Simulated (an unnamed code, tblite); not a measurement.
Spin states of [ReOF4]- (ReOF4⁻), formally d², each relaxed with PBE0-D4/def2-SVPD in the unnamed code. Electronic energies in the gas phase.

In the def2 sets Re takes a core potential; there is no spin–orbit coupling. The xTB rows come from tblite. B3LYP takes the VWN-RPA correlation.

Singlet geometry (C4v within 0.1 Å):

```xyz
6

Re   -0.1412   -0.0817   -0.0816
O    -1.4311   -0.8274   -0.8267
F     1.3786    0.0270   -1.2710
F     0.9725   -1.3778    0.8228
F    -0.5872    0.4305    1.7282
F    -0.1916    1.8293   -0.3717
```

Triplet geometry (C2v within 0.1 Å):

Cartesian coordinates in Å:
```
Re -0.003 -0.003 -0.001
O -1.225 -1.153 -0.367
F -0.098 1.518 -1.129
F 1.312 -0.764 -1.240
F 1.103 -0.572 1.430
F -1.088 0.975 1.307
```

Only these spin states were relaxed.

Estimate which spin state lies lowest at each of these levels, and by how much: GFN1-xTB; GFN2-xTB; PBE-D4/def2-TZVPD; revPBE-D4/def2-TZVPD; BLYP-D4/def2-TZVPD; r2SCAN-D4/def2-TZVPD; r2SCANh-D4/def2-TZVPD; B3LYP-D4/def2-TZVPD; PBE0-D4/def2-TZVPD; ωB97X-V/def2-TZVPD.


```csv
level,triplet − singlet (kcal/mol),lowest of these,remarks
GFN1-xTB,26.8,singlet,–
GFN2-xTB,25.3,singlet,–
PBE-D4/def2-TZVPD,4.5,singlet,"HOMO above zero (singlet), HOMO above zero (triplet)"
revPBE-D4/def2-TZVPD,3.8,singlet,"HOMO above zero (singlet), HOMO above zero (triplet)"
BLYP-D4/def2-TZVPD,5.4,singlet,"HOMO above zero (singlet), HOMO above zero (triplet)"
r2SCAN-D4/def2-TZVPD,1.0,singlet,"HOMO above zero (singlet), HOMO above zero (triplet)"
r2SCANh-D4/def2-TZVPD,0.7,singlet,–
B3LYP-D4/def2-TZVPD,5.4,singlet,–
PBE0-D4/def2-TZVPD,3.7,singlet,–
ωB97X-V/def2-TZVPD,7.6,singlet,–
```

Change of the triplet − singlet gap on mixing in exact exchange, in kcal/mol: PBE to PBE0 (25 % exact exchange) -0.8; BLYP to B3LYP (20 % exact exchange) 0.0; r2SCAN to r2SCANh (10 % exact exchange) -0.3. The xTB methods have no term that favours high spin, so they put low spin too low.

| state | donor atoms | mean metal–ligand distance (Å) | range (Å) | Mulliken spin on the metal (PBE0) |
| --- | --- | --- | --- | --- |
| singlet | 5 | 1.880 | 1.67–1.93 | 0 |
| triplet | 5 | 1.886 | 1.72–1.96 | 1.80 |

⟨S²⟩ at PBE0-D4/def2-TZVPD: singlet 0.00 (pure 0.00), triplet 2.01 (pure 2.00).

Time and hardware: 22 timed runs behind this (inputs of 6 atoms), on Arm Neoverse V2. Of these: BLYP-D4/def2-TZVPD single point in the unnamed code (2 runs), 3.1 to 6 s each on 4 threads; r2SCAN-D4/def2-TZVPD single point in the unnamed code (2 runs), 6 to 10 s each on 4 threads; wB97X-V/def2-TZVPD single point in the unnamed code (2 runs), 11 to 54 s each on 4 threads. Each time covers all that its run computed. The hosts were shared, so the times are rough. The unnamed code was a development build.
